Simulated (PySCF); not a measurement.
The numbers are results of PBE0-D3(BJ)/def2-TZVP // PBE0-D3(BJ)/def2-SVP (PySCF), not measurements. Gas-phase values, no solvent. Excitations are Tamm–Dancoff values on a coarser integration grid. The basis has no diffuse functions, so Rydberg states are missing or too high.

Reference species (SMILES): `c1ccc2occc2c1` (neutral, multiplicity 1).

- dipole moment = 0.69 D
- brightest of the four lowest singlets (TDA) = 6.39 eV
- HOMO = -6.48 eV
- HOMO–LUMO gap = 5.78 eV

Changed species: `C1=Cc2ccccc2C1` (E = C; the reference has E = O).

Task: What does the change do to the dipole moment, brightest of the four lowest singlets (TDA), HOMO and HOMO–LUMO gap?

Result: the dipole moment goes up by 0.05 D, to 0.74 D; the brightest of the four lowest singlets (TDA) decreases by 1.16 eV, to 5.23 eV; the HOMO goes up by 0.19 eV, to -6.29 eV; the HOMO–LUMO gap falls by 0.21 eV, to 5.57 eV.
